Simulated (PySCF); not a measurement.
Members of one family of related compounds. Method used: TDDFT B3LYP/def2-SVPD, vertical, gas phase, core orbitals frozen in the response in PySCF. Geometries: PBE0-D3(BJ)/def2-SVP; one conformer of each isolated species. Triplets are in the Tamm–Dancoff approximation. Relativistic effects are left out although some hold elements past zinc.

Question: Rank by computed lowest singlet excitation energy, lowest first.
A. BMe2(NH2) (`CB(C)N`)
B. BMe2Br (`CB(C)Br`)
C. BMe2H (`CBC`)
D. BMe2(SiH3) (`CB(C)[SiH3]`)
E. BMe2(OH) (`CB(C)O`)
F. BMe2F (`CB(C)F`)
G. BMe2(CH2SiH3) (`B(C)(C)C[SiH3]`)
H. BMe2(CF3) (`FC(B(C)C)(F)F`)

Answer: D (4.60 eV), B (5.15 eV), H (5.96 eV), C (6.09 eV), G (6.27 eV), F (6.72 eV), A (6.90 eV), E (7.10 eV).

```csv
SMILES,S1 (eV),first f ≥ 0.01 (nm),T1 (eV),HOMO (eV),f (S1),gap (eV),S1 mainly
CB(C)[SiH3],4.60,188,3.84,-7.44,0.004,5.87,H→L (99%)
CB(C)Br,5.15,191,4.93,-7.64,0.000,6.42,H→L (100%)
CB(C)C(F)(F)F,5.96,151,5.39,-9.09,0.000,7.35,H→L (99%)
[H]B(C)C,6.09,152,5.53,-8.46,0.002,7.61,H→L (100%)
CB(C)C[SiH3],6.27,198,5.76,-8.22,0.036,7.52,H→L (94%)
CB(C)F,6.72,161,6.23,-8.54,0.000,8.30,H→L (99%)
CB(C)N,6.90,180,6.57,-7.89,0.022,7.93,H→L (98%)
CB(C)O,7.10,173,6.62,-8.25,0.002,8.09,H→L+1 (94%)
```

H and L stand for HOMO and LUMO.

- `CB(C)[SiH3]`: Löwdin shares by element: HOMO silicon 30%, boron 30%, carbon 19% (atoms not listed hold the other 22%); LUMO boron 44%, carbon 22%, silicon 15% (atoms not listed hold the other 18%).
- `CB(C)Br`: Löwdin shares by element: HOMO bromine 76%, carbon 11%, boron 9%; LUMO boron 45%, carbon 23%, bromine 20%.
- `CB(C)C(F)(F)F`: Löwdin shares by element: HOMO carbon 28% or more, boron 22%, fluorine 10% or more (atoms not listed hold the other 40%); LUMO boron 45%, carbon 31% (atoms not listed hold the other 24%).
- `[H]B(C)C`: Löwdin shares by element: HOMO boron 33%, carbon 28%, hydrogen 25% or more; LUMO boron 49%, carbon 27%, hydrogen 9% or more.
- `CB(C)C[SiH3]`: Löwdin shares by element: HOMO carbon 40% or more, boron 20%, silicon 12% (atoms not listed hold the other 28%); LUMO boron 36%, carbon 23% or more, silicon 11% (atoms not listed hold the other 31%).
- `CB(C)F`: Löwdin shares by element: HOMO carbon 45%, boron 23%, fluorine 18%; LUMO boron 43%, carbon 27%, fluorine 15% (atoms not listed hold the other 16%).
- `CB(C)N`: Löwdin shares by element: HOMO nitrogen 64%, boron 14%, hydrogen 12% or more; LUMO boron 46%, hydrogen 19% or more, nitrogen 6% (atoms not listed hold the other 28%).
- `CB(C)O`: Löwdin shares by element: HOMO carbon 44%, boron 23%, oxygen 18% (atoms not listed hold the other 16%); LUMO boron 42%, oxygen 15%, hydrogen 11% or more, carbon 9% or more (atoms not listed hold the other 22%).

Run times: 8 timed runs behind this (TDDFT B3LYP/def2-SVPD; inputs of 10 to 16 atoms) needed 5.5 to 35 s of wall time each (median 21 s), on one thread of various Arm Neoverse and Intel Xeon processors (where recorded). Some hosts were shared with other jobs, which can slow a run.
